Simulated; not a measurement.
cis-[MnF2(acac)2]- (C10H14F2MnO4⁻). Charge -1, multiplicity 5. Geometry PBE-D4/def2-SVP.

```xyz
31

Mn   -0.517   -0.529   -1.432
F    -1.745    0.597   -2.092
F    -0.582   -1.659   -2.811
O    -0.326    0.701    0.162
C    -1.292    1.139    0.875
C    -1.018    2.471    1.554
C    -2.538    0.511    1.061
C    -2.876   -0.758    0.500
C    -4.285   -1.298    0.735
O    -2.105   -1.477   -0.188
H    -1.813    2.773    2.264
H    -0.046    2.420    2.085
H    -0.911    3.252    0.772
H    -3.288    1.025    1.681
H    -4.844   -0.752    1.520
H    -4.228   -2.375    0.993
H    -4.851   -1.227   -0.218
O     1.276    0.609   -2.108
C     2.355    0.629   -1.461
C     3.300    1.793   -1.755
C     2.757   -0.329   -0.483
C     1.973   -1.434   -0.089
C     2.542   -2.418    0.923
O     0.797   -1.717   -0.492
H     2.852    2.722   -1.340
H     4.313    1.663   -1.326
H     3.373    1.937   -2.852
H     3.749   -0.217   -0.023
H     3.580   -2.180    1.227
H     2.509   -3.442    0.497
H     1.889   -2.429    1.820
```

Single mean-field runs in def2-TZVP are fitted with def2-universal-jkfit.

Task: Estimate the α-spin orbital energies around the gap (eV) with HF/def2-TZVP, PBE-D4/def2-TZVP, BLYP-D4/def2-TZVP, r2SCAN-D4/def2-TZVP, PBE0-D4/def2-SVP.

Result: 
```tsv
orbital	HF/def2-TZVP	PBE-D4/def2-TZVP	BLYP-D4/def2-TZVP	r2SCAN-D4/def2-TZVP	PBE0-D4/def2-SVP
HOMO−5	-8.95	-2.09	-1.96	-2.55	-3.93
HOMO−4	-8.88	-1.95	-1.82	-2.34	-3.82
HOMO−3	-7.73	-1.60	-1.47	-2.21	-3.45
HOMO−2	-7.31	-1.45	-1.32	-1.97	-2.76
HOMO−1	-5.46	-1.41	-1.27	-1.91	-2.67
HOMO	-5.36	-0.30	-0.15	-0.82	-2.41
LUMO	6.09	1.00	1.17	0.90	2.07
LUMO+1	6.23	1.57	1.70	1.69	2.71
LUMO+2	6.24	1.69	1.82	1.79	2.80
LUMO+3	6.71	3.15	3.14	3.89	4.49
LUMO+4	6.79	3.50	3.48	4.25	4.98
LUMO+5	6.99	3.68	3.65	4.51	5.20
β HOMO	-5.37	-1.86	-1.73	-2.08	-2.73
β LUMO	6.07	1.22	1.30	1.46	2.49
```

Run times: 5 timed runs behind this (inputs of 31 atoms) needed 3.5 to 6 s of wall time each (median 4.3 s), on one NVIDIA H100 GPU, with 2 threads of AMD EPYC 7R13. Among them: PBE0-D4/def2-SVP single point, 4.2 s; PBE-D4/def2-TZVP single point, 4.3 s; BLYP-D4/def2-TZVP single point, 5.5 s; r2SCAN-D4/def2-TZVP single point, 6 s. Each time covers all that its run computed. The hosts and some GPUs were shared, so the times are rough. The program was a development build.
